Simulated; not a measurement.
Results of a calculation; reference values are marked as such.
Eu+, configuration [Kr] 4d10 4f7 5s2 5p5 6s1 5f1 (not the ground configuration).

Code: a radial shooting solver on a logarithmic mesh with Libxc functionals. Model: Dirac Kohn-Sham, B86b exchange with PBE correlation, spin-unpolarised, spherical densities, point nucleus; open shells are shared between the two j in proportion to 2j + 1.

Energy parts (Ry):
part                       energy
total                 -21703.4622
kinetic                23602.5838
electron-nucleus      -53196.1240
Hartree                 8377.4497
exchange-correlation    -487.3716

Orbitals (lengths in bohr, moments of r in powers of bohr; r(90%) holds 90 % of the orbital's charge):
orbital,occ.,eigenvalue (Ry),<r>,r(90%),small-component weight
1s1/2,2,-3553.079,0.02231,0.0403,5.50e-02
2s1/2,2,-584.0810,0.09458,0.147,1.21e-02
2p1/2,2,-554.1324,0.07906,0.130,1.22e-02
2p3/2,4,-506.4896,0.08579,0.139,1.13e-02
3s1/2,2,-129.3633,0.2491,0.366,3.82e-03
3p1/2,2,-116.4387,0.2388,0.359,3.76e-03
3p3/2,4,-106.7257,0.2517,0.377,3.52e-03
3d3/2,4,-84.38183,0.2235,0.349,3.40e-03
3d5/2,6,-82.26852,0.2275,0.354,3.33e-03
4s1/2,2,-26.55317,0.5661,0.814,1.20e-03
4p1/2,2,-21.56272,0.5793,0.843,1.13e-03
4p3/2,4,-19.42323,0.6087,0.886,1.04e-03
4d3/2,4,-11.21443,0.6486,0.976,8.81e-04
4d5/2,6,-10.83088,0.6590,0.991,8.58e-04
5s1/2,2,-4.34861,1.366,1.96,2.56e-04
5p1/2,1.66667,-2.98609,1.526,2.23,2.05e-04
5p3/2,3.33333,-2.69105,1.614,2.35,1.84e-04
4f5/2,3,-1.30337,0.9208,1.60,4.82e-04
4f7/2,4,-1.25685,0.9345,1.62,4.72e-04
6s1/2,1,-0.90353,3.459,4.96,4.51e-05
5f5/2,0.428571,-0.18647,7.899,11.6,6.94e-06
5f7/2,0.571429,-0.18621,7.915,11.6,7.02e-06

The highest occupied level is 5f7/2 at -2.533 eV. The density falls to 0.001 e/bohr^3 at r = 4.60 bohr.

Run time: the run behind this took 0.22 s of wall time on one thread (processor not recorded).
